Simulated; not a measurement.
Input:

Input:
```yaml
crystal:
  periodic: [false, false, false]
  atoms:
    - {symbol: Y, position_ang: [0.14006956, -0.12057223, 0.27420535]}
    - {symbol: O, position_ang: [1.30600430, -0.13776531, -1.18696084]}
    - {symbol: F, position_ang: [-1.76786083, 0.64493771, -0.13314690]}
basis:
  gaussian:
    orbitals: def2-SVPD
total_charge: -1
magnetization: {spin_polarized: true, initial_magnetization: 1}
correlation: {method: ccsd_t, electrons: outside_noble_gas}
```

What final total energy does it print?

-212.65608 Eh (CCSD(T)/def2-SVPD). The basis has 80 functions.

The spin state was set by rule; other spins were not relaxed.
